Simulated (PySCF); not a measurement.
A survey of ²⁹Si NMR shifts

Theoretical values (PySCF): PBE0-D3(BJ)/def2-SVP structure, PBE0/pcSseg-1 with gauge-including orbitals. Gas phase, rapidly exchanging positions averaged, non-relativistic, one computed conformer.

Shieldings were converted by a linear fit to measured shifts: ²⁹Si: δ = 279.39 − 0.832σ (rms 9.7 ppm, 87 shifts, 23.4 ppm with the 5 outliers that the fit left out vs TMS, solution or neat liquid). A few per cent of atoms miss by over 2 rms, more outside the fitted compound classes.

(1) Give the ²⁹Si shifts of `C[NH][GeH2][CH2][SiH3]`.

(2) Order these by ²⁹Si shift, lowest first.
A. CC[SiH2][NH][GeH3]
B. [CH3][GeH2][CH2][SiH2]N
C. C[SiH](C)[NH][GeH3]
D. O=C[SiH2]B(Cl)Cl
E. C[N](C)[GeH2][SiH3]
F. C[CH2][GeH2][NH][SiH3]

## Answers

(1) 
```
              compound               environment  δ (ppm)
C[NH][GeH2][CH2][SiH3]  silicon bonded to C, 3 H    -70.9
```

(2) E (-110.9 ppm, silicon bonded to Ge, 3 H), D (-71.2 ppm, silicon bonded to C, B, 2 H), F (-57.9 ppm, silicon bonded to N, 3 H), B (-39.1 ppm, silicon bonded to C, N, 2 H), A (-30.6 ppm, silicon bonded to C, N, 2 H), C (-19.7 ppm, silicon bonded to 2 C, N, H).

Relativistic effects, spin–orbit coupling among them, are left out; they matter for the fourth-row atoms present and their neighbours.

Timing: 7 timed runs behind this (PBE0/pcSseg-1 NMR shielding; inputs of 9 to 16 atoms) took 12 to 45 s of wall time each (median 25 s), on one thread of various Arm Neoverse processors (where recorded). Some hosts were shared with other jobs, which can slow a run.
